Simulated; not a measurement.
The gradient vanishes at this geometry of C3H8Si2.

```xyz
13

Si     2.3659    -1.1758     0.0613
C     -0.9566     1.4362    -0.2353
Si    -0.9177    -1.4310     0.3897
C     -0.0646     0.2310    -0.0453
C      1.2899     0.3377    -0.1811
H      3.7064    -0.4653    -0.2056
H     -0.6768     2.2320     0.4740
H     -2.0228     1.2151    -0.0984
H     -0.8195     1.8553    -1.2454
H     -0.7026    -2.4775    -0.6536
H     -2.3862    -1.1343     0.4466
H     -0.5052    -1.9562     1.7254
H      1.6899     1.3326    -0.4325
```
Charge 0, spin multiplicity 1.

### Question
Minimum or saddle, according to PBE/def2-TZVP, restricted?

### Answer
Saddle of order 2, 175i, 49i cm⁻¹. Harmonic wavenumbers (cm⁻¹): 175i, 49i, 129, 134, 200, 294 (the lowest ones). The lowest imaginary mode moves mainly H9, H7, H8. Stepping along it and relaxing lowers the energy by 7.11 kJ/mol: the bonds are kept (that point against this one: another conformation, H–C–C–Si torsions 58/180° against 0/121/180°), and the point group is then Cs (minimum). Another start of this set ends 106.2 kJ/mol lower than the final point (C1C[Si][SiH2]C1; C1).
